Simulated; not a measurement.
Values are calculated unless marked as measured or tabulated.
Am61+, 34 electrons, occupied as [Ar] 3d10 4s2 4p4. Code: a radial shooting solver on a logarithmic mesh with Libxc functionals. Model: Dirac Kohn-Sham, relativistic LDA (MacDonald-Vosko exchange, VWN5 correlation), spin-unpolarised, spherical densities, finite nucleus; open shells fill j = l - 1/2 first; Fermi nuclear charge, rms radius 5.9048 fm.

Normalised radial functions P(r) = r R(r) (large component), r in bohr:

| r | 3p3/2 | 3d5/2 | 4p3/2 |
|---|---|---|---|
| 0.00108 | 0.0154 | 0.0001 | 0.0094 |
| 0.001217 | 0.0191 | 0.0001 | 0.0117 |
| 0.001373 | 0.0238 | 0.0002 | 0.0146 |
| 0.001535 | 0.0291 | 0.0002 | 0.0179 |
| 0.001731 | 0.0361 | 0.0003 | 0.0222 |
| 0.001952 | 0.0447 | 0.0005 | 0.0274 |
| 0.0022 | 0.0553 | 0.0007 | 0.0340 |
| 0.002481 | 0.0684 | 0.0009 | 0.0420 |
| 0.002797 | 0.0844 | 0.0013 | 0.0518 |
| 0.003129 | 0.1024 | 0.0018 | 0.0628 |
| 0.003528 | 0.1258 | 0.0025 | 0.0772 |
| 0.003977 | 0.1542 | 0.0035 | 0.0946 |
| 0.004485 | 0.1885 | 0.0049 | 0.1155 |
| 0.005056 | 0.2296 | 0.0068 | 0.1407 |
| 0.005701 | 0.2787 | 0.0095 | 0.1706 |
| 0.006377 | 0.3327 | 0.0129 | 0.2036 |
| 0.00719 | 0.4004 | 0.0178 | 0.2449 |
| 0.008106 | 0.4794 | 0.0246 | 0.2929 |
| 0.00914 | 0.5705 | 0.0338 | 0.3483 |
| 0.01031 | 0.6743 | 0.0464 | 0.4111 |
| 0.01153 | 0.7827 | 0.0620 | 0.4765 |
| 0.013 | 0.9103 | 0.0842 | 0.5530 |
| 0.01465 | 1.0479 | 0.1138 | 0.6350 |
| 0.01652 | 1.1920 | 0.1527 | 0.7200 |
| 0.01863 | 1.3374 | 0.2037 | 0.8044 |
| 0.021 | 1.4764 | 0.2695 | 0.8830 |
| 0.02349 | 1.5913 | 0.3473 | 0.9452 |
| 0.02649 | 1.6864 | 0.4516 | 0.9919 |
| 0.02986 | 1.7377 | 0.5809 | 1.0082 |
| 0.03367 | 1.7282 | 0.7385 | 0.9830 |
| 0.03796 | 1.6403 | 0.9264 | 0.9055 |
| 0.0428 | 1.4582 | 1.1450 | 0.7661 |
| 0.04788 | 1.1926 | 1.3747 | 0.5750 |
| 0.05398 | 0.8017 | 1.6428 | 0.3053 |
| 0.06086 | 0.3069 | 1.9235 | -0.0226 |
| 0.06862 | -0.2717 | 2.2016 | -0.3879 |
| 0.07737 | -0.8984 | 2.4570 | -0.7571 |
| 0.08654 | -1.4832 | 2.6542 | -1.0649 |
| 0.09758 | -2.0535 | 2.7976 | -1.3044 |
| 0.11 | -2.5059 | 2.8490 | -1.3973 |
| 0.124 | -2.7875 | 2.7923 | -1.2989 |
| 0.1399 | -2.8656 | 2.6226 | -0.9877 |
| 0.1577 | -2.7362 | 2.3488 | -0.4768 |
| 0.1764 | -2.4527 | 2.0202 | 0.1324 |
| 0.1989 | -2.0274 | 1.6235 | 0.8392 |
| 0.2242 | -1.5465 | 1.2211 | 1.4884 |
| 0.2528 | -1.0816 | 0.8526 | 1.9651 |
| 0.285 | -0.6880 | 0.5475 | 2.1875 |
| 0.3214 | -0.3940 | 0.3200 | 2.1319 |
| 0.3595 | -0.2109 | 0.1761 | 1.8670 |
| 0.4053 | -0.0952 | 0.0828 | 1.4443 |
| 0.457 | -0.0372 | 0.0340 | 0.9886 |
| 0.5152 | -0.0124 | 0.0120 | 0.5941 |
| 0.5809 | -0.0034 | 0.0036 | 0.3100 |
| 0.655 | -0.0008 | 0.0009 | 0.1386 |
| 0.7326 | -0.0002 | 0.0002 | 0.0560 |
| 0.826 | 0.0000 | 0.0000 | 0.0177 |
| 0.9314 | 0.0000 | 0.0000 | 0.0045 |

3p3/2: eigenvalue -8058.6 eV, 1 radial node at r = 0.0650 bohr, <r> = 0.147 bohr, 90 % of the charge inside 0.220 bohr. 3d5/2: eigenvalue -7314.2 eV, 0 radial nodes, <r> = 0.132 bohr, 90 % of the charge inside 0.202 bohr. 4p3/2: eigenvalue -4074.2 eV, 2 radial nodes at r = 0.0604, 0.172 bohr, <r> = 0.295 bohr, 90 % of the charge inside 0.422 bohr.

Timing: the calculation behind this took 0.09 s (wall time) on one thread (processor not recorded).
